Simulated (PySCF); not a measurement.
C3H9O2Si, charge -1, singlet, at a GFN2-xTB geometry (a state made from the parent by changing its charge); M062X/6-31G, COSMO(water) (PySCF).

The PySCF input:
```python
from pyscf import gto, scf, dft, solvent

mol = gto.Mole()
mol.atom = '''
    C     2.46674760    0.31873868    0.59078865
    C     1.60147830    0.33534702   -0.67020934
    O     0.33807721    0.81035588   -0.43568798
    Si   -0.75869837   -0.26073579    0.29460929
    C    -2.40943932    0.59993984   -0.11717108
    O    -0.59923613   -1.73797209   -0.10421824
    H     2.01193670   -0.36220782    1.30322589
    H     3.47945182   -0.01196564    0.36119487
    H     2.50263823    1.31371465    1.03106954
    H     1.55412934   -0.69049567   -1.06463269
    H     2.07854770    0.97850098   -1.43220629
    H    -0.58170911    0.04853058    1.75666313
    H    -3.19492001    0.11622590    0.45999532
    H    -2.66903188    0.49613312   -1.16747081
    H    -2.42271396    1.65864162    0.12643160
'''
mol.basis = '6-31g'
mol.charge = -1
mol.verbose = 4
mol.build()

mf = dft.RKS(mol)
mf.xc = 'm062x'
mf = mf.PCM()
mf.with_solvent.method = 'COSMO'
mf.with_solvent.eps = 78.3553
mf.kernel()
```

Q: Predict the main parts of the log of this PySCF run.

A: 
```
PySCF version 2.14.0

[INPUT] verbose = 4
[INPUT] num. atoms = 15
[INPUT] num. electrons = 58
[INPUT] charge = -1
[INPUT] spin (= nelec alpha-beta = 2S) = 0
[INPUT] symmetry False subgroup None
[INPUT] Mole.unit = angstrom
[INPUT] Symbol           X                Y                Z      unit          X                Y                Z       unit  Magmom
[...]
nuclear repulsion = 319.732839096854
number of shells = 50
number of NR pGTOs = 192
number of NR cGTOs = 76
basis = 6-31g
ecp = {}

******** <class 'pyscf.solvent._attach_solvent.PCMRKS'> ********
method = PCMRKS
initial guess = minao
damping factor = 0
level_shift factor = 0
DIIS = <class 'pyscf.scf.diis.CDIIS'>
diis_start_cycle = 1
diis_space = 8
diis_damp = 0
SCF conv_tol = 1e-09
SCF conv_tol_grad = None
SCF max_cycles = 50
direct_scf = True
direct_scf_tol = 1e-13
XC library pyscf.dft.libxc version 7.1.2
    S. Lehtola, C. Steigemann, M. J. T. Oliveira, and M. A. L. Marques,  SoftwareX 7, 1–5 (2018)
XC functionals = m062x
    Y. Zhao and D. G. Truhlar,  Theor. Chem. Acc. 120, 215 (2008)
    Y. Zhao and D. G. Truhlar,  Theor. Chem. Acc. 120, 215 (2008)
radial grids:
    Treutler-Ahlrichs [JCP 102, 346 (1995); DOI:10.1063/1.469408] (M4) radial grids

becke partition: Becke, JCP 88, 2547 (1988); DOI:10.1063/1.454033
pruning grids: <function nwchem_prune>
grids dens level: 3
symmetrized grids: False
atomic radii adjust function: <function treutler_atomic_radii_adjust>
small_rho_cutoff = 0
******** <class 'pyscf.solvent.pcm.PCM'> (In testing) ********

WARN: PCM is an experimental feature. It is still in testing.
Features and APIs may be changed in the future.

lebedev_order = 29 (302 grids per sphere)
eps = 78.3553
frozen = False
Set gradient conv threshold to 3.16228e-05
Initial guess from minao.
tot grids = 177976
PCM E_diel = -0.000430579893006726
Solvent Energy = -0.000430579893006726
init E= -560.103967791284
[...]
PCM E_diel = -0.128379200598386
Solvent Energy = -0.128379200598386
cycle= 1 E= -559.343406912586  delta_E= 0.761  |g|= 1.04  |ddm|= 3.37
[...]
PCM E_diel = -0.0900598925014116
Solvent Energy = -0.0900598925014116
cycle= 2 E= -559.15888292928  delta_E= 0.185  |g|= 1.45  |ddm|= 2.74
[...]
PCM E_diel = -0.108573261586139
Solvent Energy = -0.108573261586139
cycle= 3 E= -559.566674348515  delta_E= -0.408  |g|= 0.152  |ddm|= 1.76
[...]
PCM E_diel = -0.107140557690431
Solvent Energy = -0.107140557690431
cycle= 4 E= -559.570981249924  delta_E= -0.00431  |g|= 0.0542  |ddm|= 0.173
[...]
PCM E_diel = -0.107046595532218
Solvent Energy = -0.107046595532218
cycle= 5 E= -559.571521722921  delta_E= -0.00054  |g|= 0.0119  |ddm|= 0.05
[...]
PCM E_diel = -0.107007803202687
Solvent Energy = -0.107007803202687
cycle= 6 E= -559.571553841222  delta_E= -3.21e-05  |g|= 0.00218  |ddm|= 0.0116
[...]
PCM E_diel = -0.106990915941607
Solvent Energy = -0.106990915941607
cycle= 7 E= -559.571555166902  delta_E= -1.33e-06  |g|= 0.000368  |ddm|= 0.00348
[...]
PCM E_diel = -0.106989726905691
Solvent Energy = -0.106989726905691
cycle= 8 E= -559.57155521173  delta_E= -4.48e-08  |g|= 0.000156  |ddm|= 0.000737
[...]
PCM E_diel = -0.106987681894618
Solvent Energy = -0.106987681894618
cycle= 9 E= -559.57155521991  delta_E= -8.18e-09  |g|= 2.39e-05  |ddm|= 0.000284
[...]
PCM E_diel = -0.106986917703196
Solvent Energy = -0.106986917703196
cycle= 10 E= -559.571555220223  delta_E= -3.13e-10  |g|= 5.28e-06  |ddm|= 7.07e-05
[...]
PCM E_diel = -0.106986867359576
Solvent Energy = -0.106986867359576
Extra cycle  E= -559.571555220236  delta_E= -1.35e-11  |g|= 2.9e-06  |ddm|= 1.64e-05
converged SCF energy = -559.571555220236
```
